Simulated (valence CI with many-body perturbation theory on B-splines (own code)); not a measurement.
Level structure of Cn7+

Method: configuration interaction combined with many-body perturbation theory (CI+MBPT): five valence electrons over a frozen Dirac-Fock core [Rn] 5f14, radial functions for each j: 7 s, 7 p, 8 d, 6 f, 4 g, 1 h, with the one-electron correlation potential Σ1 (screened to all orders), the two-electron term Σ2, the three-electron term Σ3, Breit, model QED; selected single and double excitations, second order for the rest, scaled by the run's own slope (own B-spline code, finite nucleus).

No measured spectrum was set against this ion. As an estimate, terms of the open shell hold to 2 to 4 % of their energy, and close levels can change places; different configurations can be misplaced against each other by 1,000 to 8,000 cm⁻¹. Among the levels kept, up to 1600 cm⁻¹ of a level comes from second order outside the variational space, and about a tenth of that is noise between levels of different J, which matters for small intervals. The list stops below the first excitations out of the core. The start configuration was taken from a lighter ion of the sequence.

Levels 46 to 90 of 189, with energies above the lowest level, (6d3/2^4 6d5/2) J=5/2. "Leading %" is the weight of the configuration and term that name the level; weights of strongly mixed levels are sums over their largest components and can fall short. In the jj column 3d3/2^4 stands for four electrons in 3d with j = 3/2. Lifetimes count E1, E2, E3, M1 and M2 decay at the calculated energies, and are blank where another channel may lead or the interval is too uncertain; long ones can be off by a factor of two.

```tsv
No.	Configuration	Term	J	E (eV)	Leading %	Second component	Leading jj	Lifetime
46	6d4 7s	2D	5/2	16.121	26	22 % 6d4 7s 6D	6d3/2^2 6d5/2^2 7s (57 %)	317 μs
47	6d4 7s	6D	7/2	16.210	30	24 % 6d4 7s 4G	6d3/2^2 6d5/2^2 7s (60 %)	396 μs
48	6d5	2P	1/2	16.275	26	22 % 6d4 7s 4P	6d3/2^2 6d5/2^2 7s (45 %)	375 μs
49	6d4 7s	4H	11/2	16.719	65	27 % 6d4 7s 4G	6d3/2^2 6d5/2^2 7s (96 %)	625 μs
50	6d4 7s	4F	3/2	16.755	28	15 % 6d4 7s 6D	6d3/2^2 6d5/2^2 7s (79 %)	356 μs
51	6d4 7s	4H	7/2	17.242	31	20 % 6d4 7s 4F	6d3/2^2 6d5/2^2 7s (92 %)	366 μs
52	6d5	2D	3/2	17.249	30	20 % 6d4 7s 4P	6d3/2^2 6d5/2^2 7s (53 %)	343 μs
53	6d4 7s	4H	13/2	17.257	60	39 % 6d4 7s 2I	6d3/2^2 6d5/2^2 7s (94 %)	568 μs
54	6d4 7s	4D	5/2	17.606	48	31 % 6d4 7s 4G	6d3/2^2 6d5/2^2 7s (89 %)	332 μs
55	6d4 7s	4F	5/2	17.758	44	27 % 6d4 7s 4D	6d3/2^2 6d5/2^2 7s (89 %)	377 μs
56	6d4 7s	4D	3/2	17.762	42	24 % 6d5 2D	6d3/2^2 6d5/2^2 7s (62 %)	265 μs
57	6d4 7s	2H	9/2	17.900	35	17 % 6d4 7s 4H	6d3/2^2 6d5/2^2 7s (87 %)	342 μs
58	6d4 7s	4D	1/2	18.252	68	19 % 6d4 7s 2P	6d3/2^2 6d5/2^2 7s (93 %)	254 μs
59	6d4 7s	2G	9/2	18.287	38	35 % 6d4 7s 4G	6d3/2^2 6d5/2^2 7s (84 %)	359 μs
60	6d4 7s	2F	7/2	18.309	32	30 % 6d4 7s 4D	6d3/2^2 6d5/2^2 7s (88 %)	293 μs
61	6d4 7s	2I	11/2	18.405	53	34 % 6d4 7s 2H	6d3/2^2 6d5/2^2 7s (96 %)	468 μs
62	6d5	2D	5/2	18.705	44	18 % 6d5 2F	6d5/2^5 (71 %)	287 μs
63	6d4 7s	2G	7/2	18.843	55	18 % 6d4 7s 4G	6d3/2^2 6d5/2^2 7s (82 %)	366 μs
64	6d4 7s	4F	3/2	19.111	19	16 % 6d4 7s 2P	6d3/2^2 6d5/2^2 7s (52 %)	307 μs
65	6d4 7s	2F	5/2	19.214	32	17 % 6d4 7s 4P	6d3/2^2 6d5/2^2 7s (78 %)	303 μs
66	6d4 7s	4F	9/2	19.451	60	15 % 6d4 7s 2H	6d3/2^2 6d5/2^2 7s (75 %)	279 μs
67	6d4 7s	4F	3/2	19.615	50	26 % 6d4 7s 2D	6d3/2^2 6d5/2^2 7s (85 %)	340 μs
68	6d4 7s	4P	5/2	19.694	36	18 % 6d4 7s 4F	6d3/2^2 6d5/2^2 7s (84 %)	223 μs
69	6d4 7p	4D°	1/2	20.087	35	22 % 6d4 7p 2P°	6d3/2^4 7p1/2 (94 %)	771 ps
70	6d4 7s	4F	7/2	20.601	28	20 % 6d4 7s 4D	6d3/2 6d5/2^3 7s (47 %)	239 μs
71	6d4 7s	2G	9/2	21.047	36	27 % 6d4 7s 4F	6d3/2 6d5/2^3 7s (61 %)	218 μs
72	6d4 7s	4P	5/2	21.082	30	26 % 6d4 7s 2D	6d3/2^2 6d5/2^2 7s (72 %)	263 μs
73	6d4 7s	4G	11/2	21.350	59	29 % 6d4 7s 4H	6d3/2 6d5/2^3 7s (97 %)	321 μs
74	6d4 7s	2F	7/2	21.396	36	28 % 6d4 7s 2G	6d3/2^2 6d5/2^2 7s (60 %)	194 μs
75	6d4 7s	2I	13/2	21.777	59	39 % 6d4 7s 4H	6d3/2 6d5/2^3 7s (94 %)	291 μs
76	6d4 7s	2P	3/2	21.791	26	20 % 6d4 7s 4P	6d3/2^2 6d5/2^2 7s (67 %)	120 μs
77	6d4 7s	4D	1/2	21.866	54	17 % 6d4 7s 4P	6d3/2 6d5/2^3 7s (88 %)	172 μs
78	6d4 7s	2F	5/2	22.055	33	23 % 6d4 7s 4D	6d3/2 6d5/2^3 7s (89 %)	165 μs
79	6d4 7s	4D	7/2	22.103	38	28 % 6d4 7s 2G	6d3/2 6d5/2^3 7s (93 %)	177 μs
80	6d4 7s	2D	3/2	22.188	24	22 % 6d4 7s 4P	6d3/2 6d5/2^3 7s (62 %)	46.5 μs
81	6d4 7s	4P	1/2	22.385	45	22 % 6d4 7s 2S	6d3/2 6d5/2^3 7s (48 %)	188 μs
82	6d4 7s	2G	9/2	22.864	51	16 % 6d4 7s 2H	6d3/2 6d5/2^3 7s (88 %)	193 μs
83	6d4 7s	4F	5/2	22.878	29	28 % 6d4 7s 4P	6d3/2 6d5/2^3 7s (73 %)	215 μs
84	6d4 7s	2H	11/2	22.901	58	34 % 6d4 7s 2I	6d3/2 6d5/2^3 7s (97 %)	222 μs
85	6d4 7s	2P	3/2	23.005	27	25 % 6d3 7s2 4F	6d3/2 6d5/2^3 7s (60 %)	15.2 μs
86	6d4 7s	2F	7/2	23.074	28	25 % 6d4 7s 4D	6d3/2 6d5/2^3 7s (91 %)	205 μs
87	6d4 7p	4P°	1/2	23.160	36	21 % 6d4 7p 6F°	6d3/2^3 6d5/2 7p1/2 (95 %)	719 ps
88	6d3 7s2	4F	3/2	23.285	21	20 % 6d4 7s 4P	6d3/2 6d5/2^3 7s (45 %)	7.55 μs
89	6d4 7p	6F°	3/2	23.736	42	32 % 6d4 7p 4D°	6d3/2^3 6d5/2 7p1/2 (93 %)	499 ps
90	6d4 7s	2D	5/2	23.794	39	33 % 6d4 7s 2F	6d3/2 6d5/2^3 7s (86 %)	190 μs
```

Where two levels of one J and parity lie close, their mixing, g and order are uncertain.

Run time: the run behind this took 16 min of wall time on one thread of Intel Xeon at 2.3 GHz. The host was shared, so the time is rough.
